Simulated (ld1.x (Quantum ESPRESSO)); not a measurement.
# Building the PAW potential for Fe (PBE, non-relativistic).

```json
{
  "Element": "Fe (Z = 26)",
  "Generator": "ld1.x (Quantum ESPRESSO) 7.5",
  "Type": "PAW",
  "Functional": "PBE",
  "Relativity": "non-relativistic",
  "Frozen core": "[Ne] 3s2",
  "Valence charge": "14",
  "Reference configuration": "3p6 3d6 4s2 4p0",
  "Partial waves": "4s (bound): rcut 2.35, rcutus 2.75 bohr; 4s channel at 1.45 Ry: rcut 2.35, rcutus 2.75 bohr; 3p (bound): rcut 1.20, rcutus 1.30 bohr; 4p (bound, empty): rcut 1.20, rcutus 1.30 bohr; 3d (bound): rcut 1.00, rcutus 1.30 bohr; 3d channel at 0.05 Ry: rcut 1.00, rcutus 1.30 bohr",
  "Local potential": "all-electron potential smoothed inside 1.50 bohr (lloc = -1)",
  "Core correction": "a·sin(br)/r model core inside 0.65 bohr",
  "Augmentation charge": "GAUSS, radius 0.95 bohr"
}
```

Calculated quality:

```
Cutoffs needed                            : 70 Ry and 120 Ry (the cutoffs (Ry, on a coarse ladder) from which the occupation-weighted sum of valence levels, in a spherical-Bessel basis at the reference potential, stays within 10 and 1 mRy of its value at 400 Ry)
Ghost test                                : ghost state, extra bound levels that the all-electron valence spectrum of the same l lacks: s at -7.5 eV; a true bound ghost makes a file unfit for plane-wave use (spherical-Bessel basis up to 400 Ry, 20 bohr box)
Configuration tests                       : test run stopped at test 1 of 7 (negative rho)
Lowest eigenvalue of the overlap operator : 0.19 (p channel)
```

Generation and tests took about 1.8 s on one core of a shared server CPU.
